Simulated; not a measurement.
Reaction (formal exchange of groups at the Al–O bond): `C[Si](F)(F)[O][AlH2]` + `[SiH3][GeH3]` → `[AlH2][SiH2][GeH3]` + `C[Si](O)(F)F`

Program: an electronic-structure code. Geometries: PBE0-D4/def2-TZVP. ΔE: electronic, gas phase. CCSD(T)/CBS adds triple-zeta CCSD(T) − MP2 to the extrapolated MP2 energy (def2 sets, frozen cores). DFT in def2-TZVPP. For Ge outer-core shells are correlated without core-valence functions, which leaves a few kJ/mol of doubt a bond. Scalar relativity is left out up to krypton. Each species was taken in one conformer, which may not be the lowest.

`C[Si](F)(F)[O][AlH2]`:

```xyz
11

C     0.532    1.502    1.077
Si    0.428    0.603   -0.521
F    -0.311    1.504   -1.602
F     1.888    0.364   -1.102
O    -0.326   -0.803   -0.411
Al   -1.073   -2.314   -0.535
H    -0.467    1.709    1.468
H     1.074    0.911    1.818
H     1.053    2.453    0.951
H    -2.618   -2.339   -0.849
H    -0.180   -3.591   -0.293
```

`[SiH3][GeH3]`:

Cartesian coordinates in Å:
```
Si 0.778 0.664 -0.628
Ge -0.763 -0.652 0.617
H 1.698 -0.216 -1.395
H 1.581 1.516 0.288
H 0.047 1.540 -1.582
H -1.605 -1.531 -0.322
H -1.716 0.248 1.420
H -0.019 -1.569 1.602
```

`[AlH2][SiH2][GeH3]`:

Z-matrix (Å, degrees):
```
Si
Ge 1 2.388
Al 1 2.445 2 109.6
H 1 1.492 2 107.0 3 -122.4
H 1 1.492 2 107.0 3 122.4
H 2 1.540 1 110.4 3 59.7
H 2 1.538 1 111.7 3 -179.8
H 2 1.540 1 110.4 3 -59.2
H 3 1.588 1 120.3 2 88.7
H 3 1.588 1 120.2 2 -88.4
```

`C[Si](O)(F)F`:

Z-matrix (Å, degrees):
```
C
Si 1 1.831
H 1 1.092 2 110.6
H 1 1.092 2 110.5 3 120.1
H 1 1.092 2 110.5 3 -120.1
O 2 1.621 1 109.9 3 179.9
F 2 1.590 1 111.2 3 -58.1
F 2 1.590 1 111.2 3 58.0
H 6 0.958 2 119.7 1 -180.0
```

CCSD(T)/CBS gives +1.60 eV.

Question: Another level gave +1.72 eV. Which?
A. PBE/def2-TZVPP
B. CCSD(T)/def2-TZVPP
C. SCS-MP2/def2-TZVPP
D. PBE0/def2-TZVPP

Answer: C. SCS-MP2/def2-TZVPP 1.72, CCSD(T)/def2-TZVPP 1.60, PBE 1.34, PBE0 1.41 eV.

Largest T1 diagnostic among the species: 0.012.

In def2-TZVPP, CCSD(T) changes the Hartree–Fock value by −0.23 eV (the triples alone add −0.04 eV) and MP2 changes it by −0.16 eV. From PBE to PBE0 (25 % exact exchange), in def2-TZVPP and without D4, ΔE moves by +0.07 eV.

CCSD(T)/CBS has its own doubt, a few kJ/mol and more with outer-core shells, so smaller differences from it don't rank the levels.

Wall times of runs on species here (8 to 11 atoms): PBE0-D4/def2-TZVPP single point (4 runs), 0.8 to 4.1 s each; PBE0-D4/def2-TZVP relaxation (4 runs), 3.3 to 42 s each; PBE0-D4/def2-TZVP vibrational analysis (3 runs), 26 s to 2.7 min each; CCSD(T)/def2-TZVPP single point (4 runs), 10 s to 1.8 min each. They ran on 2 to 4 threads of various AMD EPYC and Arm Neoverse processors (where recorded). Some hosts were shared with other jobs. The program was a development build.
